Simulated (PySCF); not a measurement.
Order these species by their calculated properties.

Each SMILES stands for a single optimised conformer of the isolated species (atoms past krypton carry core potentials, spin–orbit coupling is left out). Electronic properties by PySCF.

The conformers computed, where there is a choice (atom-mapped SMILES and torsion angles):
- `[CH3:1][NH:2][CH2:3][c:4]1[cH:5][cH:6][cH:7][cH:8][cH:9]1`: C1–N2–C3–C4 -177°, N2–C3–C4–C5 33°
- `[NH2:1][CH2:2][CH2:3][CH2:4][F:5]`: N1–C2–C3–C4 -63°, C2–C3–C4–F5 -63°, H–N1–C2–C3 167°, H–N1–C2–C3 -75°
- `[CH3:1][NH:2][c:3]1[cH:4][cH:5][cH:6][cH:7][c:8]1[CH3:9]`: C1–N2–C3–C4 -9°
- `[BH2:1][N:2]([BH:3][CH2:4][CH:5]=[CH2:6])[CH2:7][CH3:8]`: B1–N2–B3–C4 -3°, N2–B3–C4–C5 -87°, B3–C4–C5–C6 -93°, B1–N2–C7–C8 91°

The conformers of `N#C[C@@H]1C[C@@H]2CC[C@H]1C2` aren't listed.

Question: Rank by electronic spatial extent ⟨r²⟩ about the centre of nuclear charge, lowest first (B3LYP/def2-SVPD at PBE0-D3(BJ)/def2-SVP geometries).
A. `NCCCF`
B. `CNCC1=CC=CC=C1`
C. `Cc1ccccc1NC`
D. `[F][Ge][F]`
E. `BN(BCC=C)CC`

Answer: D (227 bohr²), A (494 bohr²), C (1260 bohr²), E (1317 bohr²), B (1525 bohr²).

Question: Rank by lowest singlet excitation, highest first (TDDFT B3LYP/def2-SVPD at PBE0-D3(BJ)/def2-SVP geometries).
A. `NCCCF`
B. `[CH3][La]([CH3])[CH3]`
C. `BN(BCC=C)CC`
D. `c1cc(c(NC)cc1)C`
E. `[F][Ge][F]`
F. `CNCC1=CC=CC=C1`

Answer: A (6.08 eV), E (5.43 eV), F (5.07 eV), C (4.79 eV), D (4.64 eV), B (3.05 eV).

Question: Rank by static isotropic polarisability, lowest first (B3LYP/def2-SVPD at PBE0-D3(BJ)/def2-SVP geometries).
A. `N(CC)(B)BCC=C`
B. `CNc1ccccc1C`
C. `[Ge]([F])[F]`
D. `c1(CNC)ccccc1`
E. `N#C[C@@H]1C[C@@H]2CC[C@H]1C2`
F. `C(CCF)N`

Answer: C (29.6 au), F (49.5 au), E (89.9 au), A (100.5 au), D (104.2 au), B (106.6 au).

Give the two extremes of that set as polarisability volumes in Å³.

`[F][Ge][F]`: 4.39 Å³; `CNc1ccccc1C`: 15.80 Å³.

Question: Rank by HOMO–LUMO gap, lowest first (B3LYP/def2-SVPD at PBE0-D3(BJ)/def2-SVP geometries).
A. `CNC1=CC=CC=C1C`
B. `NCCCF`
C. `N#C[C@@H]1C[C@@H]2CC[C@H]1C2`
D. `BN(BCC=C)CC`
E. `[F][Ge][F]`
F. `[CH3][La]([CH3])[CH3]`

Answer: F (4.03 eV), A (5.33 eV), D (5.55 eV), E (5.98 eV), B (7.19 eV), C (8.45 eV).

Question: Rank by HOMO energy, lowest first (B3LYP/def2-SVPD at PBE0-D3(BJ)/def2-SVP geometries).
A. `CNCc1ccccc1`
B. `[F][Ge][F]`
C. `BN(BCC=C)CC`
D. `N#C[C@@H]1C[C@@H]2CC[C@H]1C2`
E. `CNc1ccccc1C`
F. `[CH3][La]([CH3])[CH3]`
G. `NCCCF`

Answer: B (-8.97 eV), D (-8.49 eV), C (-6.96 eV), G (-6.85 eV), A (-6.27 eV), F (-5.95 eV), E (-5.44 eV).

Question: Rank by dipole moment, lowest first (B3LYP/def2-SVPD at PBE0-D3(BJ)/def2-SVP geometries).
A. `[F][Ge][F]`
B. `CNC1=CC=CC=C1C`
C. `BN(BCC=C)CC`
D. `[CH3][La]([CH3])[CH3]`

Answer: C (1.07 D), B (2.00 D), A (2.68 D), D (5.01 D).

Cost: 7 timed runs behind this (TDDFT B3LYP/def2-SVPD; inputs of 3 to 21 atoms) needed 6.3 s to 8.1 min of wall time each (median 84 s), on one thread (processor not recorded).
